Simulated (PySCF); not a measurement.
Ground-state electric properties of a mixed set of molecules.

All values: CAM-B3LYP/def2-SVPD (PySCF) at PBE0-D3(BJ)/def2-SVP geometries, gas phase, one conformer each. Core orbitals are frozen in the response; Δα² is half the sum of the squared differences of the principal polarisabilities. Atoms past krypton carry effective core potentials.

Task: Rank by dipole moment, lowest first.
A. `[OH:1][c:2]1[cH:3][cH:4][n:5][cH:6][cH:7]1` with H–O1–C2–C3 180°
B. `[H][In]([H])([H])<-[C-]#[N+]C` (In(CNMe)H3)
C. `[H]/[N:1]=[CH:2]\[c:3]1[cH:4][cH:5][cH:6][o:7]1` with N1–C2–C3–C4 0°
D. `[CH3:1][CH2:2][CH:3]([CH2:4][CH3:5])[CH2:6][CH3:7]` with C1–C2–C3–C4 65°, C2–C3–C4–C5 162°, C2–C3–C6–C7 -58°
E. `[OH:1][c:2]1[cH:3][cH:4][cH:5][n:6][cH:7]1` with H–O1–C2–C3 180°

Result: D (0.05 D), E (1.28 D), A (2.73 D), C (3.32 D), B (7.43 D).

Task: Rank by HOMO–LUMO gap, lowest first.
A. `OC1=CC=CN=C1`
B. `COP(=O)(OC)OCCC[C@H](C)O`
C. `CC(C)CC(C)C`
D. `Oc1ccncc1`
E. `N(/[H])=C/c1occc1`
F. `[H][In]([H])([H])<-[C-]#[N+]C`

Result: E (7.74 eV), A (8.39 eV), F (8.86 eV), D (9.22 eV), B (10.51 eV), C (11.37 eV).

Task: Rank by HOMO energy, highest first.
A. `O[C@@H](C)CCCOP(OC)(=O)OC`
B. `Oc1cccnc1`
C. `[H][In]([H])([H])<-[C-]#[N+]C`
D. `Oc1ccncc1`
E. `CCC(CC)CC`

Result: B (-8.21 eV), C (-8.49 eV), D (-8.73 eV), A (-9.51 eV), E (-9.90 eV).

All values together:

| SMILES | formula | μ (D) | HOMO (eV) | LUMO (eV) | α (Å³) | Δα (Å³) | electrons | α per electron (Å³) | ΔSCF removal energy (eV) |
| --- | --- | --- | --- | --- | --- | --- | --- | --- | --- |
| COP(=O)(OC)OCCC[C@H](C)O | C7H17O5P | 3.23 | -9.51 | 1.01 | 18.71 | 4.41 | 114 | 0.164 | – |
| [H][In]([H])([H])<-[C-]#[N+]C | C2H6InN | 7.43 | -8.49 | 0.38 | 11.46 | 3.94 | 74 | 0.155 | 9.42 |
| [H]/N=C\c1ccco1 | C5H5NO | 3.32 | -8.15 | -0.41 | 10.38 | 7.62 | 50 | 0.208 | 8.93 |
| CCC(CC)CC | C7H16 | 0.05 | -9.90 | 1.40 | 12.85 | 1.99 | 58 | 0.222 | 10.57 |
| CC(C)CC(C)C | C7H16 | 0.11 | -10.01 | 1.35 | 12.97 | 2.31 | 58 | 0.224 | 10.64 |
| Oc1ccncc1 | C5H5NO | 2.73 | -8.73 | 0.49 | 9.93 | 5.85 | 50 | 0.199 | 9.53 |
| Oc1cccnc1 | C5H5NO | 1.28 | -8.21 | 0.18 | 9.98 | 6.15 | 50 | 0.200 | 9.03 |

Conformers: `[CH3:1][O:2][P:3](=[O:4])([O:5][CH3:6])[O:7][CH2:8][CH2:9][CH2:10][C@H:11]([CH3:12])[OH:13]` with C1–O2–P3–O4 -59°, O2–P3–O5–C6 -156°, O2–P3–O7–C8 -52°, P3–O7–C8–C9 174°, O7–C8–C9–C10 180°; `[H]/[N:1]=[CH:2]\[c:3]1[cH:4][cH:5][cH:6][o:7]1` with N1–C2–C3–C4 0°; `[CH3:1][CH2:2][CH:3]([CH2:4][CH3:5])[CH2:6][CH3:7]` with C1–C2–C3–C4 65°, C2–C3–C4–C5 162°, C2–C3–C6–C7 -58°; `[CH3:1][CH:2]([CH3:3])[CH2:4][CH:5]([CH3:6])[CH3:7]` with C1–C2–C4–C5 -57°, C2–C4–C5–C6 178°; `[OH:1][c:2]1[cH:3][cH:4][n:5][cH:6][cH:7]1` with H–O1–C2–C3 180°; `[OH:1][c:2]1[cH:3][cH:4][cH:5][n:6][cH:7]1` with H–O1–C2–C3 180°.

A dash marks a removal energy that wasn't run or isn't settled.

Task: By how much does the ΔSCF value exceed −ε(HOMO) over the species that have both?

Result: By 0.63 to 0.94 eV, 0.77 eV on average, over 6 species.

Cost: 7 timed runs behind this (TDDFT CAM-B3LYP/def2-SVPD; inputs of 10 to 30 atoms) took 55 s to 13 min of wall time each (median 1.7 min), on one thread of Intel Xeon Platinum 8259CL (where recorded). Some hosts were shared with other jobs.
